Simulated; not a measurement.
Reaction (formal exchange of groups at the Si–Si bond): `C=C[SiH2][SiH2]O` + `C[SiH](O)F` → `O[SiH2]C[SiH](O)F` + `C=C[SiH3]`

Gas-phase electronic energies from the program, PBE0-D4/def2-TZVP geometries. CCSD(T)/CBS is the MP2 limit (def2-TZVPP, def2-QZVPP) plus CCSD(T) − MP2 in def2-TZVPP, frozen cores. Functionals use def2-TZVPP. Each species was taken in one conformer, which may not be the lowest.

```
  level  ΔE (kJ/mol)
ωB97X-V        -32.2
ωB97M-V        -39.4
```

(1) What does CCSD(T)/CBS give? (Estimate.)

Largest T1 diagnostic among the species: 0.012.

## Answers

(1) The program gave: -33.6 kJ/mol. The listed levels differ from it by 1.4, -5.8 kJ/mol.

The D4 term adds −5.4 kJ/mol with B3LYP and −2.7 kJ/mol with PBE0; it sums over pairs of atoms, weighted by their polarisabilities, and B3LYP, whose exchange is more repulsive, gets the larger term. In def2-TZVPP, CCSD(T) changes the Hartree–Fock value by −3.0 kJ/mol (the triples alone add −0.7 kJ/mol) and MP2 changes it by −8.3 kJ/mol.

B3LYP here is the variant with VWN-RPA as its local correlation; programs differ in this.

CCSD(T)/CBS has its own doubt, a few kJ/mol and more with outer-core shells, so smaller differences from it don't rank the levels.

Wall times of runs on species here (9 to 13 atoms): PBE0-D4/def2-TZVPP single point (4 runs), 1.9 to 4.8 s each on 2 to 4 threads, plus one NVIDIA H100 GPU for one of the runs; PBE0-D4/def2-TZVP vibrational analysis (2 runs), 65 s to 1.8 min each on 2 threads. They ran on AMD EPYC 7R13 or Intel Xeon 6975P-C (where recorded). Some hosts and some GPUs were shared, and the program was a development build.
